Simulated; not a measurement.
Reactions of C6H12O, SMILES `C=COCCCC`.

Program: an electronic-structure code. Geometries: PBE0-D4/def2-TZVP. ΔE: electronic, gas phase. CCSD(T)/CBS is the MP2 limit (def2-TZVPP, def2-QZVPP) plus CCSD(T) − MP2 in def2-TZVPP, frozen cores. This one scheme is used for every species. One conformer a species, not always the lowest.

(1) Order these by ΔE at CCSD(T)/CBS, lowest first. (Estimate.)
A. `C=COCCCC` + H₂O → `C=COCO` + propane
B. `C=COCCCC` + `S[SiH2]S` → `CS[SiH2]S` + `C=COCCC`
C. `C=COCCCC` + H₂ → `C=COCCC` + CH₄
D. `C=COCCCC` + H₂ → `C=COCC` + ethane
E. `C=COCCCC` + H₂ → `C=COC` + propane

Largest T1 diagnostic: 0.012, for `C=COCO`.

Results:

(1) C (-16.3 kcal/mol), D (-14.2 kcal/mol), E (-11.2 kcal/mol), B (+1.2 kcal/mol), A (+8.9 kcal/mol).

Wall-clock times of runs on species here: PBE0-D4/def2-TZVP vibrational analysis (9 runs), 0.15 s to 2.7 min each. They ran on 2 to 4 threads of AMD EPYC 7B13 or Arm Neoverse V1 (where recorded). Some shared hosts; development build.
